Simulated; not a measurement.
Ionisation ladder of mendelevium, from Md I to Md XXII. Each ion is in the ground configuration listed by NIST, and IE = E(next ion) - E(this ion). Method: Dirac Kohn-Sham, PBE, spin-unpolarised, spherical densities, point nucleus; open shells are shared between the two j in proportion to 2j + 1; computed with a radial shooting solver on a logarithmic mesh with Libxc functionals.

species,configuration,E (hartree),"IE, Delta-SCF (eV)",-e(HOMO) (eV),HOMO,<r> HOMO (bohr),"IE, NIST (eV)",kind,error (eV)
Md I,[Rn] 5f13 7s2,-35858.0366,6.835,4.107,7s1/2,3.80,6.6,semi-emp.,+0.255
Md II,[Rn] 5f13 7s1,-35857.7854,12.803,9.698,7s1/2,3.45,12.4,semi-emp.,+0.403
Md III,[Rn] 5f13,-35857.3149,27.588,19.148,5f7/2,1.10,24.3,semi-emp.,+3.288
Md IV,[Rn] 5f12,-35856.3011,43.731,34.427,5f7/2,1.05,40.0,semi-emp.,+3.731
Md V,[Rn] 5f11,-35854.6940,61.289,51.270,5f7/2,1.01,54,theory,+7.189
Md VI,[Rn] 5f10,-35852.4417,80.054,69.406,5f7/2,0.982,76,theory,+4.054
Md VII,[Rn] 5f9,-35849.4998,99.888,88.670,5f7/2,0.955,96,theory,+3.888
Md VIII,[Rn] 5f8,-35845.8289,120.69,108.95,5f7/2,0.931,115,theory,+5.6
Md IX,[Rn] 5f7,-35841.3936,142.39,129.71,6p3/2,1.39,144,theory,-1.5
Md X,[Rn] 5f6,-35836.1608,164.93,147.68,6p3/2,1.36,162,theory,+2.9
Md XI,[Rn] 5f5,-35830.0998,188.25,166.22,6p3/2,1.33,187,theory,+1.2
Md XII,[Rn] 5f4,-35823.1818,188.29,185.32,6p3/2,1.30,215,theory,-26.7
Md XIII,[Hg] 5f7 6p2,-35816.2622,219.57,196.52,6p3/2,1.31,240,theory,-20.4
Md XIV,[Hg] 5f6 6p2,-35808.1932,234.55,216.16,6p3/2,1.28,260,theory,-25.5
Md XV,[Hg] 5f6 6p1,-35799.5738,252.80,233.97,6p3/2,1.27,282,theory,-29.2
Md XVI,[Hg] 5f6,-35790.2835,286.24,271.83,5f7/2,0.841,307,theory,-20.8
Md XVII,[Hg] 5f5,-35779.7644,312.60,297.80,5f7/2,0.826,334,theory,-21.4
Md XVIII,[Hg] 5f4,-35768.2764,339.61,324.43,5f7/2,0.813,360,theory,-20.4
Md XIX,[Hg] 5f3,-35755.7960,367.24,351.69,5f7/2,0.800,386,theory,-18.8
Md XX,[Hg] 5f2,-35742.3001,395.48,379.57,5f7/2,0.788,412,theory,-16.5
Md XXI,[Hg] 5f1,-35727.7663,424.32,408.05,5f7/2,0.776,438,theory,-13.7
Md XXII,[Hg],-35712.1730,469.17,457.76,6s1/2,0.992,462,theory,+7.2

Reference values: NIST Atomic Spectra Database (exp. = measured, semi-emp. = semi-empirical, theory = theoretical value adopted there). Errors are taken from the NIST values before rounding. The ionisation energy per charge of the ion left behind rises most, in proportion, at Md III ([Rn] 5f13), from 6.401 to 9.196 eV. Against the entries that are not theoretical the mean signed error is +7.5 % and the largest +13.5 %. Spin polarisation and multiplet splitting are left out, so open shells lie too high by an amount that depends on their filling. Sharing an open shell by 2j + 1 raises it above the true ground level by a part of the spin-orbit splitting, which enters the differences from NIST.

Beside tabulated values, note that spin-unpolarised runs miss the spin-polarisation part of the exchange energy of open shells.

Cost: 23 timed runs behind this needed 0.18 to 0.24 s of wall time each (median 0.21 s), on one thread (processor not recorded).
